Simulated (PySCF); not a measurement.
# Atomic charges by several schemes

Species: C₂H₁₃FSi₅.
Structure used (GFN2-xTB), in Å, numbered top down from 1:
```xyz
21
C2H13FSi5 angstrom
C     -3.0809   -0.8238    0.3647
C     -1.9648    0.0333    0.9426
Si    -0.8056    0.7298   -0.4092
Si     0.2806   -1.0469   -1.5084
Si     2.5293   -1.0334   -0.8463
Si     2.7873    0.6223    0.7873
Si     0.8895    1.9700    0.6209
F      1.2813    3.0816   -0.5102
H     -2.6700   -1.6697   -0.1829
H     -3.7299   -1.2097    1.1499
H     -3.6917   -0.2423   -0.3229
H     -1.3836   -0.5650    1.6481
H     -2.4072    0.8458    1.5224
H     -1.6801    1.5255   -1.2945
H     -0.3415   -2.3432   -1.1913
H      0.1434   -0.9636   -2.9688
H      3.4113   -0.7867   -1.9954
H      2.9691   -2.3490   -0.3619
H      4.0542    1.3563    0.6930
H      2.8334    0.0195    2.1291
H      0.5671    2.8660    1.7332
```

Density: PBE0/pcSseg-1 (PySCF); schemes: Mulliken, IAO, Hirshfeld and ESP-fitted. The structure is a single GFN2-xTB conformer in the gas phase; no vibrational or solvent corrections.

Q: Atoms with like bonding are taken together and averaged. Which atoms carry the lowest charge in the Mulliken, IAO, Hirshfeld and ESP-fitted schemes?

A: The schemes don't all agree: Mulliken C2 (-0.552); IAO F8 (-0.555); Hirshfeld F8 (-0.223); ESP-fitted F8 (-0.289).

Q: Do the Mulliken, IAO, Hirshfeld and ESP-fitted schemes agree on where the charge is highest?

A: All schemes agree: Mulliken Si7 (+0.638); IAO Si7 (+0.680); Hirshfeld Si7 (+0.260); ESP-fitted Si7 (+0.311).

Q: What partial charge does each atom carry?

A: In e; atoms taken as equivalent share a row and are averaged (×n: the atom named and its like, n in all):

| atom | environment | Mulliken | IAO | Hirshfeld | ESP-fitted |
| --- | --- | --- | --- | --- | --- |
| C1 | methyl carbon | -0.277 | -0.408 | -0.117 | -0.234 |
| C2 | sp3 carbon bound to silicon | -0.552 | -0.504 | -0.155 | +0.060 |
| Si3 | SiH silicon | +0.053 | +0.300 | +0.181 | +0.093 |
| Si4 | SiH2 silicon | +0.048 | +0.140 | +0.144 | +0.117 |
| Si5 | SiH2 silicon | +0.018 | +0.157 | +0.147 | +0.121 |
| Si6 | SiH2 silicon | -0.034 | +0.119 | +0.138 | +0.118 |
| Si7 | fluorine-bound silicon | +0.638 | +0.680 | +0.260 | +0.311 |
| F8 | silicon-bound fluorine | -0.438 | -0.555 | -0.223 | -0.289 |
| H9/H10/H11 | methyl hydrogen | +0.122 | +0.140 | +0.039 | +0.061 |
| H12 | methylene hydrogen | +0.141 | +0.139 | +0.034 | -0.007 |
| H13 | methylene hydrogen | +0.150 | +0.147 | +0.039 | +0.007 |
| H14 | Si–H hydrogen | +0.015 | -0.077 | -0.067 | -0.051 |
| H15 | Si–H hydrogen | -0.015 | -0.080 | -0.071 | -0.059 |
| H16 | Si–H hydrogen | -0.006 | -0.073 | -0.071 | -0.063 |
| H17 | Si–H hydrogen | -0.006 | -0.074 | -0.071 | -0.057 |
| H18 | Si–H hydrogen | -0.009 | -0.076 | -0.072 | -0.064 |
| H19 | Si–H hydrogen | +0.001 | -0.065 | -0.063 | -0.038 |
| H20 | Si–H hydrogen | -0.024 | -0.084 | -0.078 | -0.084 |
| H21 | Si–H hydrogen | -0.068 | -0.105 | -0.072 | -0.064 |

Mean size of the charges over all atoms: IAO 0.200 e, Mulliken 0.136 e, Hirshfeld 0.101 e, ESP-fitted 0.096 e. Each set sums to the total charge, 0, to within 0.001 e. The Hirshfeld scheme divides the density at each point in proportion to the densities of the neutral, spherically averaged free atoms. The Mulliken scheme gives each basis function's population to the atom it is centred on and halves the overlap population of two atoms between them.

Q: Sum the charges by element, for elements with more than one atom.

A: 
```tsv
element	atoms	Mulliken	IAO	Hirshfeld	ESP-fitted
C	2	-0.829	-0.912	-0.272	-0.174
Si	5	+0.723	+1.396	+0.871	+0.760
H	13	+0.544	+0.071	-0.377	-0.298
```

Q: How many electrons does the Hirshfeld scheme count on C1?

A: Z − q = 6 − (-0.117) = 6.117.

Q: How closely do the schemes follow one another over all atoms?

A: Correlation coefficient and root-mean-square difference: Mulliken with IAO 0.94, 0.094 e; IAO with Hirshfeld 0.92, 0.164 e; Hirshfeld with ESP-fitted 0.87, 0.062 e; IAO with ESP-fitted 0.82, 0.178 e; Mulliken with Hirshfeld 0.76, 0.157 e; Mulliken with ESP-fitted 0.66, 0.172 e.

Time and hardware: the PBE0/pcSseg-1 NMR shielding run behind this (21 atoms in its input) took 54 s (wall time) on one thread of Arm Neoverse V1, with a peak memory of 1.1 GiB. The host was shared with other jobs, which can slow a run.
